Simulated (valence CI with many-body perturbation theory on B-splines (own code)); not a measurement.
E1 line list for Bk91+

Computed by relativistic CI+MBPT: four valence electrons over a frozen Dirac-Fock core [He], a basis of 11 s, 11 p, 10 d, 8 f, 5 g, 2 h functions for each j, with the one-electron correlation potential Σ1 (screened to all orders), the two-electron term Σ2, the three-electron term Σ3, Breit, model QED; selected single and double excitations, second order for the rest, scaled by the run's own slope (own B-spline code, finite nucleus).

The last digits are not significant, and no measured levels were compared; by estimate large intervals hold to a few tenths of a per cent, small ones and those within an open d or f shell to about a per cent. Among the levels kept, up to 990 cm⁻¹ of a level comes from second order outside the variational space, and about a tenth of that is noise between levels of different J, which matters for small intervals.

Lines 201 to 250 of 583 in falling wavelength, among levels below 2188.1 Ry, chosen from the strongest by gf and those to the six lowest levels. Wavelengths and rates use the calculated energies. Electric multipoles are in the length gauge, E1 and E2 with the static RPA response of the core. Weak lines are less certain than strong ones. Lines between different terms over intervals too small for the method are left out, as are lines whose strength nearly cancels. Where a level lies close to another of its J and parity, the split of strength between their lines is uncertain. The highest levels of a list are the least certain.

Levels are named by their leading jj configuration (3d3/2^4 stands for four electrons in 3d with j = 3/2), which in mixed levels can hold well under half, so a name can repeat and another be missing. Letters in brackets count levels of one name in rising energy.

| λ vac (Å) | Upper | Lower | A (s⁻¹) | S (a.u.) with core polarisation | S without |
| --- | --- | --- | --- | --- | --- |
| 2.267 | (2s^2 2p1/2 4p3/2) J=2 | (2s^2 2p1/2 3d5/2) J=3 | 4.17e+13 | 1.20e-03 | 1.20e-03 |
| 2.265 | (2s 2p1/2^2 4p3/2) J=2 | (2s 2p1/2^2 3d5/2) J=3 | 3.69e+13 | 1.06e-03 | 1.06e-03 |
| 2.200 | (2s 2p1/2 2p3/2^2) J=2 [a] | (2s^2 2p1/2 2p3/2) J=2 | 6.94e+11 | 1.82e-05 | 1.82e-05 |
| 2.194 | (2s 2p1/2 2p3/2^2) J=2 [a] | (2s^2 2p1/2 2p3/2) J=1 | 5.29e+13 | 1.38e-03 | 1.38e-03 |
| 2.189 | (2s 2p1/2^2 4f5/2) J=2 | (2s 2p1/2^2 3d5/2) J=2 | 5.06e+13 | 1.31e-03 | 1.31e-03 |
| 2.184 | (2s^2 2p1/2 4f5/2) J=2 | (2s^2 2p1/2 3d5/2) J=2 | 2.86e+13 | 7.35e-04 | 7.35e-04 |
| 2.182 | (2s 2p1/2 2p3/2^2) J=3 | (2s^2 2p1/2 2p3/2) J=2 | 5.13e+13 | 1.84e-03 | 1.84e-03 |
| 2.181 | (2s^2 2p1/2 4f5/2) J=3 | (2s^2 2p1/2 3d5/2) J=3 | 4.10e+13 | 1.47e-03 | 1.47e-03 |
| 2.181 | (2s 2p1/2^2 4f5/2) J=3 | (2s 2p1/2^2 3d5/2) J=3 | 5.25e+13 | 1.88e-03 | 1.88e-03 |
| 2.165 | (2s^2 2p1/2 4f7/2) J=3 | (2s^2 2p1/2 3d5/2) J=2 | 2.19e+14 | 7.68e-03 | 7.68e-03 |
| 2.163 | (2s 2p1/2^2 4f7/2) J=3 | (2s 2p1/2^2 3d5/2) J=2 | 8.07e+14 | 2.82e-02 | 2.82e-02 |
| 2.161 | (2s^2 2p1/2 4f7/2) J=3 | (2s^2 2p1/2 3d5/2) J=3 | 1.67e+13 | 5.81e-04 | 5.81e-04 |
| 2.160 | (2s^2 2p1/2 4f7/2) J=4 | (2s^2 2p1/2 3d5/2) J=3 | 3.82e+14 | 1.71e-02 | 1.71e-02 |
| 2.160 | (2p1/2^2 2p3/2^2) J=2 | (2s 2p1/2^2 2p3/2) J=1 | 1.56e+14 | 3.88e-03 | 3.89e-03 |
| 2.159 | (2s 2p3/2^3) J=2 | (2s^2 2p3/2^2) J=2 | 1.62e+14 | 4.03e-03 | 4.03e-03 |
| 2.158 | (2s 2p1/2^2 4f7/2) J=4 | (2s 2p1/2^2 3d5/2) J=3 | 5.29e+14 | 2.36e-02 | 2.36e-02 |
| 2.158 | (2p1/2 2p3/2^3) J=1 | (2s 2p1/2 2p3/2^2) J=1 [b] | 5.39e+13 | 8.02e-04 | 8.03e-04 |
| 2.155 | (2p1/2 2p3/2^3) J=1 | (2s 2p1/2 2p3/2^2) J=2 [b] | 4.46e+13 | 6.61e-04 | 6.62e-04 |
| 2.155 | (2s 2p1/2^2 4f7/2) J=3 | (2s 2p1/2^2 3d5/2) J=3 | 7.41e+13 | 2.56e-03 | 2.56e-03 |
| 2.154 | (2p1/2 2p3/2^3) J=1 | (2s 2p1/2 2p3/2^2) J=1 [a] | 2.42e+14 | 3.59e-03 | 3.59e-03 |
| 2.153 | (2p1/2^2 2p3/2 3p3/2) J=3 | (2s^2 2p1/2 3d5/2) J=2 | 5.47e+13 | 1.89e-03 | 1.89e-03 |
| 2.153 | (2s^2 2p1/2 4f7/2) J=3 | (2s 2p1/2^2 3p3/2) J=2 | 5.50e+13 | 1.90e-03 | 1.89e-03 |
| 2.152 | (2p1/2 2p3/2^3) J=2 | (2s 2p1/2 2p3/2^2) J=1 [b] | 6.35e+13 | 1.56e-03 | 1.56e-03 |
| 2.150 | (2s^2 2p3/2 3d5/2) J=2 | (2s^2 2p1/2 3p3/2) J=2 | 1.74e+13 | 4.26e-04 | 4.27e-04 |
| 2.150 | (2p1/2 2p3/2^3) J=2 | (2s 2p1/2 2p3/2^2) J=2 [b] | 2.98e+14 | 7.30e-03 | 7.30e-03 |
| 2.149 | (2p1/2^2 2p3/2 3s) J=1 | (2s 2p1/2^2 3s) J=0 | 1.13e+14 | 1.66e-03 | 1.66e-03 |
| 2.148 | (2p1/2 2p3/2^3) J=2 | (2s 2p1/2 2p3/2^2) J=1 [a] | 4.52e+13 | 1.11e-03 | 1.11e-03 |
| 2.147 | (2s 2p1/2 2p3/2 3p3/2) J=3 [c] | (2s^2 2p1/2 3p3/2) J=2 | 1.64e+14 | 5.62e-03 | 5.62e-03 |
| 2.147 | (2s 2p1/2 2p3/2 3d3/2) J=1 [c] | (2s^2 2p1/2 3d3/2) J=1 | 3.83e+13 | 5.61e-04 | 5.61e-04 |
| 2.146 | (2p1/2^2 2p3/2 3p3/2) J=1 | (2s 2p1/2^2 3p3/2) J=1 | 1.23e+14 | 1.80e-03 | 1.80e-03 |
| 2.146 | (2s 2p3/2^3) J=1 | (2s^2 2p3/2^2) J=0 | 1.06e+14 | 1.55e-03 | 1.56e-03 |
| 2.146 | (2s 2p1/2 2p3/2 3p3/2) J=2 [c] | (2s^2 2p1/2 3p3/2) J=1 | 1.98e+14 | 4.83e-03 | 4.84e-03 |
| 2.145 | (2p3/2^4) J=0 | (2s 2p3/2^3) J=1 | 6.58e+14 | 3.20e-03 | 3.21e-03 |
| 2.145 | (2p1/2^2 2p3/2 3d5/2) J=2 | (2s 2p1/2^2 3d5/2) J=2 | 1.26e+14 | 3.08e-03 | 3.08e-03 |
| 2.143 | (2s 2p1/2 2p3/2 3d5/2) J=2 [c] | (2s^2 2p1/2 3d5/2) J=2 | 6.08e+13 | 1.48e-03 | 1.48e-03 |
| 2.142 | (2p1/2 2p3/2^3) J=1 | (2s 2p1/2 2p3/2^2) J=0 | 5.37e+13 | 7.81e-04 | 7.82e-04 |
| 2.142 | (2s 2p1/2 2p3/2 3d5/2) J=3 [c] | (2s^2 2p1/2 3d5/2) J=2 | 5.08e+14 | 1.72e-02 | 1.73e-02 |
| 2.142 | (2p1/2^2 2p3/2 3p3/2) J=3 | (2s 2p1/2^2 3p3/2) J=2 | 3.65e+14 | 1.24e-02 | 1.24e-02 |
| 2.141 | (2s 2p1/2 2p3/2 3d5/2) J=3 [d] | (2s^2 2p1/2 3d5/2) J=2 | 1.22e+13 | 4.15e-04 | 4.16e-04 |
| 2.141 | (2p1/2^2 2p3/2 3d3/2) J=2 | (2s 2p1/2^2 3d3/2) J=2 | 8.99e+13 | 2.18e-03 | 2.18e-03 |
| 2.141 | (2s 2p1/2 2p3/2 3d3/2) J=2 [c] | (2s^2 2p1/2 3d3/2) J=2 | 2.11e+14 | 5.10e-03 | 5.10e-03 |
| 2.141 | (2s 2p1/2 2p3/2 3d3/2) J=3 [c] | (2s^2 2p1/2 3d3/2) J=2 | 1.30e+14 | 4.40e-03 | 4.40e-03 |
| 2.141 | (2s 2p1/2 2p3/2 3d3/2) J=2 [d] | (2s^2 2p1/2 3d3/2) J=1 | 1.33e+14 | 3.22e-03 | 3.23e-03 |
| 2.140 | (2s 2p1/2 2p3/2 3d5/2) J=4 [c] | (2s^2 2p1/2 3d5/2) J=3 | 8.18e+14 | 3.56e-02 | 3.56e-02 |
| 2.140 | (2s 2p1/2 2p3/2 3d5/2) J=1 [c] | (2s^2 2p1/2 3d5/2) J=2 | 1.40e+14 | 2.03e-03 | 2.03e-03 |
| 2.140 | (2s 2p1/2 2p3/2 3p1/2) J=1 [b] | (2s^2 2p1/2 3p1/2) J=1 | 2.24e+14 | 3.26e-03 | 3.26e-03 |
| 2.140 | (2p1/2^2 2p3/2 3d5/2) J=4 | (2s 2p1/2^2 3d5/2) J=3 | 6.18e+14 | 2.69e-02 | 2.69e-02 |
| 2.140 | (2s 2p1/2 2p3/2 3p1/2) J=0 | (2s^2 2p1/2 3p1/2) J=1 | 2.29e+14 | 1.11e-03 | 1.11e-03 |
| 2.140 | (2s 2p1/2 2p3/2 3p1/2) J=2 [c] | (2s^2 2p1/2 3p1/2) J=1 | 2.07e+14 | 5.00e-03 | 5.00e-03 |
| 2.140 | (2s 2p1/2 2p3/2 3s) J=1 [b] | (2s^2 2p1/2 3s) J=1 | 1.65e+14 | 2.40e-03 | 2.40e-03 |

Timing: the calculation behind this took 98 s of wall time on one thread of Arm Neoverse V1. The host was shared, so the time is rough.
